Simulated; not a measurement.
A geometry optimisation was started from the structure below. [MoH5]+, start shape: square pyramidal.

```xyz
6

Mo     0.0000     0.0000    -0.0521
H      0.0000     0.0000     1.8059
H      1.8174     0.0000    -0.4384
H      0.0000     1.8174    -0.4384
H     -1.8174     0.0000    -0.4384
H      0.0000    -1.8174    -0.4384
```
Charge +1, spin multiplicity 1.

Calculation: CCSD(T)/def2-TZVP with def2 ECPs, restricted, no frozen orbitals.

After 7 energy evaluations the energy has fallen by 2.94 eV and the intended bonds are there, in a shape that is five-coordinate with largest angles of 123° and 123°. The end point (C4v): saddle of order 3, 471i, 291i, 291i cm⁻¹. The lowest imaginary mode moves mainly H4, H3, H6, H5. The symmetry of the start probably held the run here.
Displaced along the imaginary mode, the structure relaxes by a further 0.084 eV and now the bonds are those of the previous point, in a shape that is five-coordinate with largest angles of 124° and 124° (now against before: sorted bond angles differing by up to 23°). The end point (C2v): first-order saddle, 584i cm⁻¹. The lowest imaginary mode moves mainly H4, H3, H6, H5, H2.
Pushed off the saddle, the structure relaxes by a further 0.225 eV and now the bonds are those of the previous point, in a shape that is five-coordinate with largest angles of 120° and 120° (now against before: sorted bond angles differing by up to 24°). The end point (Cs): minimum.

Final distances Mo1–H2 1.678 Å, Mo1–H3 1.647 Å, Mo1–H4 1.657 Å, Mo1–H5 1.657 Å, Mo1–H6 1.647 Å; angles at Mo1 49, 49, 68, 108, 108, 116, 116, 119, 120, 120°.

Frozen orbitals beyond the core potentials: 0. Bonds are judged by distance (1.2 times the sum of covalent radii, 1.32 for bridging hydrogen, 1.5 where pieces are held stiffly; atoms across a flat four-ring of two O, N, S or halogen bridges, and doubly bridged s-block atoms, are not joined).
